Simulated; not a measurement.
Input:

```yaml
crystal:
  periodic: [false, false, false]
  atoms:
    - { symbol: Ga, position_ang: [0.5397, 0.1325, 0.8954] }
    - { symbol: F, position_ang: [-0.8167, -1.4721, 0.5546] }
    - { symbol: C, position_ang: [-0.2049, 0.3718, -0.9795] }
    - { symbol: H, position_ang: [-0.7912, -0.7698, -0.4384] }
    - { symbol: Cl, position_ang: [1.4468, 0.11, 2.7908] }
    - { symbol: H, position_ang: [-0.7515, 1.3083, -1.0861] }
    - { symbol: H, position_ang: [0.5778, 0.3194, -1.7367] }
basis:
  gaussian: { orbitals: def2-SVP }
hamiltonian:
  xc: cam_b3lyp
  dispersion: d4
relax:
  f_tol: 0.15
  max_steps: 25
  restrain:
    - { distance: [3, 1], at: 0.88, k: 30.0 }
    - { distance: [0, 1], at: 3.09, k: 30.0 }
    - { distance: [3, 2], at: 2.37, k: 30.0 }
```

Run as:

```bash
$ dft run input.yaml --threads 2 --pin off --max-ram 3072MiB --backend cpu --events-out ev --progress --plain --runs-dir out
```

Hardware: 2 threads of Arm Neoverse V1, on a shared host.

Q: Roughly how long does this run take, and how much memory?

A: 23 s, with a peak of 0.24 GiB, for 7 ionic steps.
